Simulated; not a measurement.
Species: Kr3+. Configuration: [Ar] 3d10 4s2 4p3.

Calculated with a radial shooting solver on a logarithmic mesh with Libxc functionals: non-relativistic Kohn-Sham, SCAN, spin-unpolarised, spherical densities, point nucleus; meta-GGA in the generalised Kohn-Sham scheme.

Energy parts (eV):
| part | energy |
|---|---|
| total | -74863.762 |
| kinetic | 74823.920 |
| electron-nucleus | -177650.943 |
| Hartree | 30535.613 |
| exchange-correlation | -2572.352 |

Orbitals (lengths in bohr, moments of r in powers of bohr; <r^-3> diverges for s and p1/2):
orbital  occ.  eigenvalue (eV)  <r^-3>       <r^4>
1s          2        -13975.70       -  0.00001482
2s          2        -1862.183       -    0.002955
2p          6        -1685.837    1389    0.002043
3s          2        -301.3646       -      0.1762
3p          6        -237.9370   204.7      0.2002
3d         10        -125.1322   27.00      0.2924
4s          2         -58.8603       -       9.596
4p          3         -43.5345   23.05       15.37

The highest occupied level is 4p at -43.534 eV. For comparison, the ionisation energy in NIST's Atomic Spectra Database is 50.9 eV (measured). In exact Kohn-Sham theory the highest level is minus the ionisation energy, but local and semilocal functionals leave it too shallow, through self-interaction and a potential that decays too fast; potentials with the right tail come closer. The electron density at the nucleus is 3.225e+04 e/bohr^3. The density falls to 0.001 e/bohr^3 at r = 3.26 bohr. Virial ratio -V/T = 2.00053. Summed over all electrons, <r^2> = 21.28 bohr^2, which gives a Langevin (diamagnetic) susceptibility term of -16.9 x 10^-6 cm^3/mol.

Beside tabulated values, note that spin-unpolarised runs miss the spin-polarisation part of the exchange energy of open shells.

The run behind this took 0.12 s of wall time on one thread (processor not recorded).
